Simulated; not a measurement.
Ge(NCO)H3 (CH₃GeNO), relaxed as a singlet with RKS r2SCAN-D4/def2-SVP, starting from the GFN2-xTB geometry. Force threshold 0.02 eV/Å.

Start:

Cartesian coordinates in Å:
```
Ge -0.353 -0.708 0.751
N 0.233 0.430 -0.488
C 0.608 1.219 -1.293
O 0.976 1.980 -2.081
H 0.084 -0.154 2.066
H 0.290 -2.018 0.437
H -1.838 -0.748 0.609
```

```tsv
step	energy (eV)	largest force component (eV/Å)	SCF passes
1	-61128.2081	2.271	26
2	-61128.2991	0.281	28
3	-61128.3022	0.114	29
4	-61128.3024	0.010	30
5	-61128.3024	0.004	19
6	-61128.3024	0.003	19
7	-61128.3024	0.005	21
8	-61128.3024	0.008	23
9	-61128.3025	0.021	28
10	-61128.3025	0.126	29
11	-61128.3026	0.095	27
12	-61128.3043	0.164	29
13 (rejected)	-61128.2726	1.560	33
14	-61128.3059	0.011	28
```

Force components are those of the run's own axes.

End:

```
atom   x (Å)   y (Å)   z (Å)
 Ge1  -0.338  -0.718   0.732
  N2   0.358   0.281  -0.620
  C3   0.615   1.232  -1.308
  O4   0.895   2.131  -2.013
  H5   0.103  -0.094   2.061
  H6   0.231  -2.126   0.560
  H7  -1.864  -0.707   0.589
```

By distances, no bond broke or formed. The bond that changes most is Ge1–H5, from 1.49 to 1.53 Å (atoms count from 1).

The force fell under the threshold at step 4, but the optimiser went on and released 0.003 eV more. No frequencies were taken in this run, so the end may be a saddle point.

Run time 10 s (4 threads of INTEL XEON PLATINUM 8581C on a shared host).

Hardware used: 4 threads of Intel Xeon Platinum 8581C. The machine was shared, and the program was a development build.
